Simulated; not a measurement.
Reactions of BH₈NSi₂ (`[SiH3]BN[SiH3]`).

Calculated with an electronic-structure code (gas phase, PBE0-D4/def2-TZVP geometries, no zero-point term in ΔE). CCSD(T)/CBS adds triple-zeta CCSD(T) − MP2 to the extrapolated MP2 energy (def2 sets, frozen cores). This one scheme is used for every species, atoms too. Functionals use def2-TZVPP. Open shells (•) are unrestricted, without spin–orbit coupling. Spin–orbit coupling would lower the free atoms: a little for B, Si. For Ge outer-core shells are correlated without core-valence functions, so the limit isn't a true one: a few kJ/mol of doubt a bond, and 10 to 20 or more in all where bonds break to atoms. Scalar relativity is left out up to krypton. Each species was taken in one conformer, which may not be the lowest. Close contacts that the SMILES don't draw, and that count in the energies: H···B 1.28 Å in `B[SiH2]CB[SiH3]`.

```json
{"reaction": "`[SiH3]BN[SiH3]` + silanol → `[SiH3]BO[SiH3]` + `N[SiH3]`", "PBE-D4 (kJ/mol)": "8", "B2PLYP (kJ/mol)": "-1", "CCSD(T)/CBS(def2) (kJ/mol)": "4"}
{"reaction": "`[SiH3]BN[SiH3]` → B• + 8 H• + N• + 2 Si•", "PBE-D4 (kJ/mol)": "3874", "B2PLYP (kJ/mol)": "3840", "CCSD(T)/CBS(def2) (kJ/mol)": "3877"}
{"reaction": "`[SiH3]BN[SiH3]` + H₂O → `OBN[SiH3]` + SiH₄", "PBE-D4 (kJ/mol)": "-133", "B2PLYP (kJ/mol)": "-154", "CCSD(T)/CBS(def2) (kJ/mol)": "-141"}
{"reaction": "`[SiH3]BN[SiH3]` + `B[SiH2]C` → `B[SiH2]CB[SiH3]` + `N[SiH3]`", "PBE-D4 (kJ/mol)": "28", "B2PLYP (kJ/mol)": "85", "CCSD(T)/CBS(def2) (kJ/mol)": "68"}
{"reaction": "`[SiH3]BN[SiH3]` + `OC[SiH2]S` → `[SiH3]OC[SiH2]S` + `BN[SiH3]`", "PBE-D4 (kJ/mol)": "-87", "B2PLYP (kJ/mol)": "-115", "CCSD(T)/CBS(def2) (kJ/mol)": "-108"}
{"reaction": "`[SiH3]BN[SiH3]` + `OCS` → `[SiH3]BOCS` + `N[SiH3]`", "PBE-D4 (kJ/mol)": "-10", "B2PLYP (kJ/mol)": "-18", "CCSD(T)/CBS(def2) (kJ/mol)": "-12"}
{"reaction": "`[SiH3]BN[SiH3]` + `[NH2][GeH3]` → `[SiH3][NH][GeH3]` + `BN[SiH3]`", "PBE-D4 (kJ/mol)": "-55", "B2PLYP (kJ/mol)": "-80", "CCSD(T)/CBS(def2) (kJ/mol)": "-76"}
{"reaction": "`[SiH3]BN[SiH3]` + H–F → `FBN[SiH3]` + SiH₄", "PBE-D4 (kJ/mol)": "-147", "B2PLYP (kJ/mol)": "-173", "CCSD(T)/CBS(def2) (kJ/mol)": "-156"}
{"reaction": "`[SiH3]BN[SiH3]` → `BN[SiH3]` + `[SiH2]`", "PBE-D4 (kJ/mol)": "229", "B2PLYP (kJ/mol)": "207", "CCSD(T)/CBS(def2) (kJ/mol)": "215"}
{"reaction": "`[SiH3]BN[SiH3]` + `CN[SiH2]F` → `CN([SiH3])[SiH2]F` + `BN[SiH3]`", "PBE-D4 (kJ/mol)": "-52", "B2PLYP (kJ/mol)": "-72", "CCSD(T)/CBS(def2) (kJ/mol)": "-72"}
```

Largest T1 diagnostic: 0.014, for `[SiH3]BOCS`.

Wall times of runs on species here (2 to 15 atoms): PBE-D4/def2-TZVPP single point (21 runs), 0.2 to 4.2 s each on 2 to 4 threads; PBE0-D4/def2-TZVPP single point (21 runs), 0.15 to 6 s each on 2 to 4 threads; PBE0-D4/def2-TZVP relaxation (21 runs), 0.76 s to 2 min each on 2 to 4 threads; CCSD(T)/def2-TZVPP single point (21 runs), 0.25 s to 9.7 min each on 2 to 4 threads, plus one NVIDIA H100 GPU for one of the runs; PBE0-D4/def2-TZVP vibrational analysis (17 runs), 0.8 s to 4.9 min each on 2 to 4 threads. They ran on various AMD EPYC, Arm Neoverse and Intel Xeon processors (where recorded). Some hosts and some GPUs were shared, and the program was a development build.
